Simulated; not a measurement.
The gradient vanishes at this geometry of SiCl2 (point group C2v).

```xyz
3

Si     0.0000     0.0000    -0.8758
Cl     1.6005     0.0000     0.4379
Cl    -1.6005     0.0000     0.4379
```
Charge 0, spin multiplicity 1.

Question: Is this stationary point a minimum or a saddle point for r2SCAN0/def2-TZVP, restricted? Give the evidence from the Hessian.

Answer: Minimum. Modes (cm⁻¹): 204, 519, 526.
